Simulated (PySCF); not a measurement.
Chlorodimethylsilane, C2H7ClSi.
InChI=1S/C2H7ClSi/c1-4(2)3/h4H,1-2H3

Linear response at CAM-B3LYP/def2-SVPD (PySCF, frozen core in the response, non-relativistic). Isolated species at its PBE0-D3(BJ)/def2-SVP geometry, gas phase.

Static isotropic polarisability: 65.33 au (9.68 Å³), principal values 58.9, 66.6, 70.4 au.

What is the polarisability at 1064 nm and at the sodium D line?

65.85 au at 1064 nm (+0.8 %), 67.07 au at 589.3 nm (+2.7 %). The rise at 589.3 nm is 3.34 times that at 1064 nm; a pure ω² law gives 3.26. The lowest singlet lies at 156 nm, shorter than both wavelengths.

What is the isotropic C6 coefficient between two such molecules, C6 = (3/π)∫α(iω)² dω?

1687 au (Eh·bohr⁶) by a ten-point quadrature over imaginary frequencies, which is 1010 eV·Å⁶ or 97.3 J·nm⁶/mol.

Which effective excitation energy ω̄ makes London's formula C6 = (3/4)α²ω̄ exact here?

ω̄ = 4·C6/(3α²) = 0.527 Eh = 14.3 eV. A one-pole form α(ω) = α/(1 − ω²/ω̄²) fitted to the 1064 nm value gives 13.1 eV.

What three-body coefficient follows from the one-pole estimate C9 = (3/4)·α·C6?

82700 au. This is an estimate from the two numbers above, not a computed integral.

What molar refraction at the D line follows from R = (4π/3)·N_A·α′, with α′ the polarisability volume?

α′ = 9.94 Å³ gives R = 25.07 cm³/mol, for isolated, non-vibrating species.

How anisotropic is the static polarisability, by Δα² = ½[(α1 − α2)² + (α2 − α3)² + (α3 − α1)²]?

Δα = 10.2 au, or 0.16 of the isotropic value.

The lowest 6 singlets have (eV, f): 7.96, 0.023; 7.98, 0.014; 8.24, 0.098; 8.35, 0.034; 8.74, 0.043; 8.82, 0.030. What share of the static polarisability do they carry in the sum over states α = Σ f/ω²?

2.56 au, 3.9 % of α; the largest term, 1.07 au, is that of the state at 8.24 eV. Their oscillator strengths add up to 0.24. Higher states carry the rest.

What n − 1 at the D line would an ideal gas of it have at 273.15 K and 1 atm (2.6868 × 10¹⁹ cm⁻³), by n − 1 = 2π·N·α′?

16.78 × 10⁻⁴, a formal value whether or not that pressure can be reached.

How many electrons N does the Slater–Kirkwood formula C6 = (3/4)·√N·α^(3/2) need to give this C6?

N = (4·C6/3)²/α³ = 18.2; the species has 50 electrons in all.

Run time: the TDDFT CAM-B3LYP/def2-SVPD run behind this (11 atoms in its input) took 14 s on one thread (processor not recorded).
